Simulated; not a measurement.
All-electron atom: the silicon ion Si4+ in [Ne]. Method: scalar-relativistic Kohn-Sham, BLYP, spin-polarised, spherical densities, finite nucleus; Fermi nuclear charge, rms radius 3.1224 fm; computed with a radial shooting solver on a logarithmic mesh with Libxc functionals.

Normalised radial functions P(r) = r R(r), r in bohr:

r             1s
0.009744  0.8743
0.0119    1.0351
0.01454   1.2172
0.01775   1.4198
0.02169   1.6398
0.02649   1.8713
0.03235   2.1043
0.03951   2.3245
0.04826   2.5127
0.05895   2.6457
0.072     2.6983
0.08794   2.6477
0.1074    2.4792
0.1312    2.1937
0.1602    1.8126
0.1957    1.3789
0.239     0.9496
0.292     0.5799
0.3566    0.3063
0.4356    0.1358
0.532     0.0487
0.6498    0.0135
0.7936    0.0028
0.9694    0.0004
1.184     0.0000
1.446     0.0000
1.766     0.0000

1s: eigenvalue -1842.4 eV, 0 radial nodes, <r> = 0.111 bohr, 90 % of the charge inside 0.199 bohr.

Run time: the calculation behind this took 0.14 s of wall time on one thread (processor not recorded).
